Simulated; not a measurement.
A set of 12 reactions (ligand exchange), with CCSD(T)/CBS values in kJ/mol:

```
                                                                            reaction      ΔE
`[AlH2]/[CH]=[CH]/[SnH3]` + `O/C=N/[SiH3]` → `[AlH2][O]/C=N\[SiH3]` + `C=[CH][SnH3]`  -113.8
                                                    `CNBOCF` + HBr → `CNBBr` + `OCF`    19.7
                                 `[F][SnH2][AsH2]` + H–F → `[F][SnH2][F]` + `[AsH3]`     3.9
                            `[F][SnH2][AsH2]` + CH₃NH₂ → `C[NH][SnH2][F]` + `[AsH3]`    52.1
                        `[SiH3]C[AsH][SiH3]` + `NCS` → `NCS[SiH3]` + `[SiH3]C[AsH2]`   -27.6
                               `C[SiH](F)Cl` + `O[SiH3]` → `F[SiH](Cl)O[SiH3]` + CH₄  -130.2
                                 `BO[SiH](N)[SiH3]` + NH₃ → `N[SiH](N)[SiH3]` + `BO`    45.0
                              `BO[SiH](N)[SiH3]` + `OCO` → `OCO[SiH3]` + `BO[SiH2]N`   -81.0
                         `[NH2][GaH][SiH3]` + `CC(O)F` → `CC(F)[O][GaH][NH2]` + SiH₄   -45.6
            `C[N]([GeH3])[SiH2]O` + `CO[SiH2]N` → `CO[SiH2]N[SiH2]O` + `C[NH][GeH3]`     4.3
                                                  `CB(C)O` + CH₃OH → `COB(C)O` + CH₄  -137.2
                      `N[SiH]([SiH3])CCl` + `CB1CN1` → `CB1CN1[SiH3]` + `N[SiH2]CCl`   -77.4
```

Isolated molecules relaxed with PBE0-D4/def2-TZVP; ΔE leaves out vibrations. CCSD(T)/CBS adds triple-zeta CCSD(T) − MP2 to the extrapolated MP2 energy (def2 sets, frozen cores). This one scheme is used for every species. Double bonds are as drawn, so ΔE can hold a change between cis and trans. DFT in def2-TZVPP. def2 core potentials past Kr. For As, Br, Ga, Ge, Sn outer-core shells are correlated without core-valence functions, which leaves a few kJ/mol of doubt a bond. Scalar relativity is left out up to krypton. One conformer a species, not always the lowest.

Give the mean, mean absolute and largest difference (level minus CCSD(T)/CBS, kJ/mol) for: PBE-D4, r2SCAN-D4, ωB97M-V, PBE, PBE0, HF/def2-TZVPP, MP2/def2-TZVPP, SCS-MP2/def2-TZVPP, CCSD/def2-TZVPP, HF/def2-QZVPP, SCS-MP2/def2-QZVPP, HF/CBS(def2), MP2/CBS(def2), CCSD/CBS(def2). (An estimate is asked.)

The calculation gave: 
```json
{"level": "PBE-D4", "mean": "7.9", "mean absolute": "9.7", "largest": "25.5"}
{"level": "r2SCAN-D4", "mean": "0.2", "mean absolute": "3.9", "largest": "-10.2"}
{"level": "ωB97M-V", "mean": "-0.7", "mean absolute": "2.4", "largest": "-8.7"}
{"level": "PBE", "mean": "7.7", "mean absolute": "10.7", "largest": "21.9"}
{"level": "PBE0", "mean": "5.9", "mean absolute": "7.9", "largest": "16.3"}
{"level": "HF/def2-TZVPP", "mean": "-10.3", "mean absolute": "11.9", "largest": "-29.5"}
{"level": "MP2/def2-TZVPP", "mean": "-3.1", "mean absolute": "3.9", "largest": "-11.3"}
{"level": "SCS-MP2/def2-TZVPP", "mean": "-5.5", "mean absolute": "5.7", "largest": "-14.0"}
{"level": "CCSD/def2-TZVPP", "mean": "-2.2", "mean absolute": "3.0", "largest": "-6.2"}
{"level": "HF/def2-QZVPP", "mean": "-11.2", "mean absolute": "12.9", "largest": "-31.8"}
{"level": "SCS-MP2/def2-QZVPP", "mean": "-5.1", "mean absolute": "5.4", "largest": "-13.9"}
{"level": "HF/CBS(def2)", "mean": "-11.3", "mean absolute": "13.1", "largest": "-32.1"}
{"level": "MP2/CBS(def2)", "mean": "-1.8", "mean absolute": "3.7", "largest": "-8.2"}
{"level": "CCSD/CBS(def2)", "mean": "-0.9", "mean absolute": "1.2", "largest": "-3.9"}
```

The largest T1 diagnostic in the set is 0.015, for `[AlH2][O]/C=N\[SiH3]` (customary mark 0.02).

CCSD(T)/CBS is a level of theory with its own doubt, and the functionals carry their triple-zeta basis error, so these figures describe this set and don't rank the functionals.

Wall-clock times of runs on species here (2 to 15 atoms): PBE-D4/def2-TZVPP single point (44 runs), 0.2 to 11 s each on 2 to 4 threads, plus one NVIDIA H100 GPU for 3 of the runs; r2SCAN-D4/def2-TZVPP single point (44 runs), 0.5 to 15 s each on 2 to 4 threads, plus one NVIDIA H100 GPU for 3 of the runs; wB97M-V/def2-TZVPP single point (44 runs), 0.55 to 25 s each on 2 to 4 threads, plus one NVIDIA H100 GPU for 3 of the runs; CCSD(T)/def2-QZVPP single point (10 runs), 0.75 s to 2.5 min each on 2 threads, plus one NVIDIA H100 GPU for 2 of the runs; PBE0-D4/def2-TZVP relaxation (44 runs), 0.76 s to 1.7 min each on 2 to 4 threads, plus one NVIDIA H100 GPU for 4 of the runs; PBE0-D4/def2-TZVP vibrational analysis (33 runs), 1.2 s to 3.9 min each on 2 to 4 threads, plus one NVIDIA H100 GPU for one of the runs. They ran on various AMD EPYC, Arm Neoverse and Intel Xeon processors (where recorded). Some hosts and some GPUs were shared with other jobs. The program was a development build.
